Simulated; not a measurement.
All-electron atom: Fr16+ in [Xe] 4f14 5d3 (the NIST ground configuration). Calculated with a radial shooting solver on a logarithmic mesh with Libxc functionals: Dirac Kohn-Sham, PBEsol, spin-unpolarised, spherical densities, point nucleus; open shells are shared between the two j in proportion to 2j + 1.

X-ray form factor f0, the Fourier transform of the density (f0(0) = 71):

| sin(theta)/lambda (1/angstrom) | f0 (electrons) |
|---|---|
| 0.05 | 70.740 |
| 0.1 | 69.972 |
| 0.15 | 68.732 |
| 0.2 | 67.076 |
| 0.25 | 65.073 |
| 0.3 | 62.804 |
| 0.4 | 57.788 |
| 0.5 | 52.610 |
| 0.6 | 47.689 |
| 0.8 | 39.324 |
| 1 | 32.878 |
| 1.25 | 26.702 |
| 1.5 | 22.054 |
| 2 | 16.399 |

Timing: the calculation behind this took 0.23 s (wall time) on one thread (processor not recorded).
